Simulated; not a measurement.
Reactions of `CN[AsH]C`.

Computed with an electronic-structure code on PBE0-D4/def2-TZVP structures; ΔE is electronic, products minus reactants. CBS: MP2 limit from def2 TZ/QZ plus the TZ coupled-cluster correction, frozen cores. This one scheme is used for every species. Functionals use def2-TZVPP. B3LYP here is the variant with VWN-RPA as its local correlation; programs differ in this. For As, Ga outer-core shells are correlated without core-valence functions, which leaves a few kJ/mol of doubt a bond. Scalar relativity is left out up to krypton. One conformer a species, not always the lowest.

```json
{"reaction": "`CN[AsH]C` + `NC1BN1` → `CN[AsH]N` + `CC1BN1`", "CCSD(T)/CBS(def2) (kJ/mol)": "?"}
{"reaction": "`CN[AsH]C` + `[CH3][Ga]([F])[F]` → `C[AsH]C` + `C[NH][Ga]([F])[F]`", "CCSD(T)/CBS(def2) (kJ/mol)": "-29"}
{"reaction": "`CN[AsH]C` + `F[B](F)[AlH2]` → `C[AsH][AlH2]` + `CNB(F)F`", "CCSD(T)/CBS(def2) (kJ/mol)": "-228"}
{"reaction": "`CN[AsH]C` + `B[SiH2]COC` → `B[SiH2][AsH]C` + `CNCOC`", "CCSD(T)/CBS(def2) (kJ/mol)": "-47"}
{"reaction": "`CN[AsH]C` + `[SiH3]BB1CC1` → `C[AsH]B1CC1` + `CNB[SiH3]`", "CCSD(T)/CBS(def2) (kJ/mol)": "-177"}
```

Question: Fill in the missing values. (Best estimate.)

Answer: The calculation gave: `CN[AsH]C` + `NC1BN1` → `CN[AsH]N` + `CC1BN1`: -17.1 kJ/mol.

Largest T1 diagnostic: 0.016, for `[SiH3]BB1CC1`.

Wall times of runs on species here: CCSD(T)/def2-TZVPP single point (16 runs), 2.1 s to 9.9 min each. They ran on 2 to 4 threads of various AMD EPYC and Arm Neoverse processors (where recorded), plus one NVIDIA H100 GPU for 2 of the runs. Some shared hosts and GPUs; development build.
